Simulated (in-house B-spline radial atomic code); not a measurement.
# HSE06 excitations of Cn

Method: HSE06. Computed with an all-electron radial atomic-structure program (B-spline basis): linear response of the closed shell [Rn] 5f14 6d10 7s2 with the functional's adiabatic kernel; scalar-relativistic (spin-free one-electron X2C), finite nucleus, no spin-orbit coupling, no double excitations, S, P, D and F terms only; shells from n = 5 respond. Only terms of natural parity with L up to 3 were computed.

Spin-orbit coupling is strong here, so these LS terms don't match observed levels.

Command:
```bash
python run_td.py task.json out
```
Settings (radii: box in bohr, nucleus in fm):
```
Z                        112
electrons                112
configuration            [Rn] 5f14 6d10 7s2
hamiltonian              x2c
method                   hse06
box_radius               75
rms_radius               6.07159
intervals                75
```

Run time, properties included: 11 s on 1 thread of Arm Neoverse N1 (shared host).

The lowest states, in the order of their Tamm-Dancoff energies; the method's threshold (minus the highest occupied level) is 9.161 eV. Labels give the largest channel, * marks a mixed state, and oscillator strengths are full-response dipole values. Semilocal kernels can invert the small singlet-triplet splittings of Rydberg terms. Energies in eV:

| state | full response | Tamm-Dancoff | oscillator strength |
| --- | --- | --- | --- |
| 6d → 7p 3P* | ? | ? | - |
| 6d → 7p 3F | 7.207 | 7.247 | - |
| 6d → 7p 1F | 7.531 | 7.534 | - |
| 6d → 7p 1P | 7.783 | 7.810 | 0.0542 |
| 7s → 7p 3P | ? | ? | - |

Task: Where does 7s → 7p 3P lie?

Result: At 8.014 eV in full response, 8.032 eV in Tamm-Dancoff.

Task: Where does 6d → 7p 3P lie?

Result: At 6.808 eV in full response, 6.922 eV in Tamm-Dancoff.

Task: How large is the singlet-triplet splitting of 6d → 7p (F terms) in Tamm-Dancoff?

Result: 0.288 eV, from the unrounded values.

Task: What polarisabilities and dispersion coefficient does the method give?

Result: Dipole 28.78 bohr³, quadrupole 161.4 bohr⁵, C6 338.5 hartree·bohr⁶ for two such species. Recommended dipole value: 28 ± 2 bohr³ (Schwerdtfeger and Nagle, table of static dipole polarizabilities (2023 update)), which includes relativity and correlation.
